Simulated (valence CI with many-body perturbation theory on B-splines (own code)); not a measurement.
From CI to CI+MBPT in Rf⁶⁵⁺

Calculated by relativistic CI+MBPT: three valence electrons over a frozen Dirac-Fock core [Kr], radial functions for each j: 9 s, 9 p, 10 d, 8 f, 5 g, 3 h, 1 i, with the one-electron correlation potential Σ1, the two-electron term Σ2, the three-electron term Σ3, Breit, model QED; selected CI, second order for the rest (own B-spline code, finite nucleus).

No measured spectrum was set against this ion. As an estimate, large intervals hold to a few tenths of a per cent, small ones and those within an open d or f shell to about a per cent. The list stops below the first excitations out of the core. Only levels of the ground parity were solved; by the run's estimate the other parity begins above the list, which can be wrong where configurations are misplaced.

Each rung adds one term. CI alone is the Dirac-Coulomb CI over the frozen core; QED comes last and gives the full result, which names the levels. Energies are above (4d3/2^3) J=3/2 on the same rung, in cm⁻¹.

Levels are named by their leading jj configuration (3d3/2^4 stands for four electrons in 3d with j = 3/2), which in mixed levels can hold well under half, so a name can repeat and another be missing. Letters in brackets count levels of one name in rising energy.

```tsv
Level	CI alone
(4d3/2^2 4d5/2) J=5/2 [a]	854051
(4d3/2^2 4d5/2) J=3/2	880534
(4d3/2^2 4d5/2) J=9/2	913514
(4d3/2^2 4d5/2) J=7/2	915138
(4d3/2^2 4d5/2) J=1/2	910630
(4d3/2^2 4d5/2) J=5/2 [b]	1037830
(4d3/2 4d5/2^2) J=7/2	1752280
(4d3/2 4d5/2^2) J=9/2	1784520
(4d3/2 4d5/2^2) J=3/2	1799550
```

(1) What do these energies become with core correlation, Breit and QED?

(2) How does the ionisation energy move along the ladder, and which term matters most?

Answers

(1) (4d3/2^2 4d5/2) J=5/2 [a] 845326 (-8725); (4d3/2^2 4d5/2) J=3/2 872334 (-8201); (4d3/2^2 4d5/2) J=9/2 897572 (-15942); (4d3/2^2 4d5/2) J=7/2 901097 (-14041); (4d3/2^2 4d5/2) J=1/2 901417 (-9213); (4d3/2^2 4d5/2) J=5/2 [b] 1025880 (-11950); (4d3/2 4d5/2^2) J=7/2 1734260 (-18025); (4d3/2 4d5/2^2) J=9/2 1762620 (-21900); (4d3/2 4d5/2^2) J=3/2 1783820 (-15736).

(2) CI alone 4578.6, + Σ1 4581.8, + Σ2 4584.0, + Σ3 4583.9, + Breit 4579.0, + QED 4579.3 eV. The largest step is Breit, -4.9 eV. NIST lists 4580 ± 30 eV (theoretical).

Run time: the run behind this took 60 s of wall time on one thread of Arm Neoverse V1. The host was shared with other jobs.
